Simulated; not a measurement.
Consider the formal hydrolysis of the As–C bond: `CCC[AsH2]` + H₂O → `O[AsH2]` + propane.

Calculated with an electronic-structure code (gas phase, PBE0-D4/def2-TZVP geometries, no zero-point term in ΔE). CCSD(T)/CBS adds triple-zeta CCSD(T) − MP2 to the extrapolated MP2 energy (def2 sets, frozen cores). This one scheme is used for every species. DFT in def2-TZVPP. For As outer-core shells are correlated without core-valence functions, which leaves a few kJ/mol of doubt a bond. Scalar relativity is left out up to krypton. Each species was taken in one conformer, which may not be the lowest.

CCSD(T)/CBS gives +10.8 kJ/mol.

**Question.** Another level gave -16.6 kJ/mol. Which?
A. BLYP/def2-TZVPP
B. r2SCAN0/def2-TZVPP
C. CAM-B3LYP-D4/def2-TZVPP
D. B97M-V/def2-TZVPP

**Answer.** A. BLYP -16.6, B97M-V -9.5, CAM-B3LYP-D4 -5.3, r2SCAN0 2.0 kJ/mol.

Largest T1 diagnostic among the species: 0.012.

In def2-TZVPP, CCSD(T) changes the Hartree–Fock value by +21.5 kJ/mol (the triples alone add +2.0 kJ/mol) and MP2 changes it by +26.5 kJ/mol. At CCSD(T), def2-SVP lies −8.5 kJ/mol from the extrapolated value and def2-TZVPP −3.0 kJ/mol.

CCSD(T)/CBS has its own doubt, a few kJ/mol and more with outer-core shells, so smaller differences from it don't rank the levels.

Wall times of runs on species here (3 to 13 atoms): PBE0-D4/def2-TZVPP single point (4 runs), 0.2 to 2.3 s each; PBE0-D4/def2-TZVP vibrational analysis (4 runs), 0.8 s to 1.7 min each. They ran on 2 to 4 threads of AMD EPYC 9R45 or Arm Neoverse V1 (where recorded). Some hosts were shared, and the program was a development build.
